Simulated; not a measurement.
One change: `FCOC(F)(F)F` becomes `FC(F)(F)[SeH]`.

PBE0-D4/def2-TZVP geometries, multiplicity 1. Each molecule was computed in one conformer, which needn't be the lowest.

Scalar relativity is left out up to krypton. Spin–orbit coupling is left out; it splits and shifts lone-pair levels of the heavy atoms by tenths of an eV.

```
                                      property  `FCOC(F)(F)F`
            HOMO energy (PBE0/def2-TZVPP) / eV         -10.35
         HOMO–LUMO gap (B3LYP/def2-TZVPP) / eV          11.31
         HOMO energy (ωB97M-V/def2-TZVPP) / eV         -12.80
       HOMO–LUMO gap (ωB97M-V/def2-TZVPP) / eV          15.90
size of the dipole moment (PBE/def2-TZVPP) / D           1.88
          HOMO–LUMO gap (PBE0/def2-TZVPP) / eV          11.93
```

Question: Give the same properties after the change, and the shifts. (Estimate.)

Answer: Computed: 
```csv
property,`FC(F)(F)[SeH]`,shift
HOMO energy (PBE0/def2-TZVPP) / eV,-7.66,2.69
HOMO–LUMO gap (B3LYP/def2-TZVPP) / eV,6.31,-5.00
HOMO energy (ωB97M-V/def2-TZVPP) / eV,-9.91,2.89
HOMO–LUMO gap (ωB97M-V/def2-TZVPP) / eV,11.12,-4.78
size of the dipole moment (PBE/def2-TZVPP) / D,1.17,-0.71
HOMO–LUMO gap (PBE0/def2-TZVPP) / eV,6.85,-5.08
```

With PBE0 the HOMO rises by 2.69 eV and the LUMO falls by 2.40 eV, so the gap narrows by about 5.09 eV. PBE moves the HOMO by 2.12 eV and ωB97M-V by 2.89 eV. The zero-point energy changes by -75.5 kJ/mol with -9 modes. Dipoles are sizes alone; their direction can turn.

Positive LUMOs are unbound, so they and the gaps depend on the basis.

B3LYP here is the variant with VWN-RPA as its local correlation; programs differ in this.

Wall-clock times of runs on species here (6 to 9 atoms): PBE0-D4/def2-TZVPP single point (2 runs), 2.6 to 6.5 s each; B97M-V/def2-TZVPP single point (2 runs), 6.5 to 8.5 s each; wB97M-V/def2-TZVPP single point (2 runs), 7 to 9.5 s each; PBE0-D4/def2-TZVP relaxation (2 runs), 12 to 31 s each; PBE0-D4/def2-TZVP vibrational analysis (2 runs), 55 s to 2.3 min each. They ran on 4 threads of Arm Neoverse V1 or Arm Neoverse V2. The hosts were shared, and the program was a development build.
